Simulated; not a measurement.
Reactions of C2H8Cl2GeSi (`Cl[SiH](Cl)C[CH2][GeH3]`).

Isolated molecules relaxed with PBE0-D4/def2-TZVP; ΔE leaves out vibrations. CCSD(T)/CBS adds triple-zeta CCSD(T) − MP2 to the extrapolated MP2 energy (def2 sets, frozen cores). This one scheme is used for every species. Elements past krypton have def2 core potentials. For Ge, Te outer-core shells are correlated without core-valence functions, which leaves a few kJ/mol of doubt a bond. Scalar relativity is left out up to krypton. Each species was taken in one conformer, which may not be the lowest.

Q: Order these by ΔE at CCSD(T)/CBS, lowest first. (An estimate is asked.)
A. `Cl[SiH](Cl)C[CH2][GeH3]` + `O[SiH2]S` → `O[SiH2]S[SiH](Cl)Cl` + `C[CH2][GeH3]`
B. `Cl[SiH](Cl)C[CH2][GeH3]` + `CC=S` → `C[C](=S)[GeH3]` + `CC[SiH](Cl)Cl`
C. `Cl[SiH](Cl)C[CH2][GeH3]` + H₂S → `S[SiH](Cl)Cl` + `C[CH2][GeH3]`
D. `Cl[SiH](Cl)C[CH2][GeH3]` + H₂O → `OC[CH2][GeH3]` + `Cl[SiH2]Cl`
E. `Cl[SiH](Cl)C[CH2][GeH3]` + NH₃ → `NC[CH2][GeH3]` + `Cl[SiH2]Cl`
F. `Cl[SiH](Cl)C[CH2][GeH3]` + H₂Te → `[GeH3][TeH]` + `CC[SiH](Cl)Cl`
G. `Cl[SiH](Cl)C[CH2][GeH3]` + `C=N` → `C=N[CH2][GeH3]` + `C[SiH](Cl)Cl`

A: F (-84.7 kJ/mol), A (-66.5 kJ/mol), C (-54.1 kJ/mol), B (-6.6 kJ/mol), G (+2.7 kJ/mol), E (+80.6 kJ/mol), D (+92.2 kJ/mol).

Largest T1 diagnostic: 0.016, for `CC=S`.

Wall-clock times of runs on species here: PBE0-D4/def2-TZVP vibrational analysis (13 runs), 0.8 s to 1.9 min each. They ran on 2 to 4 threads of various AMD EPYC and Arm Neoverse processors (where recorded), plus one NVIDIA H100 GPU for one of the runs. Some shared hosts and GPUs; development build.
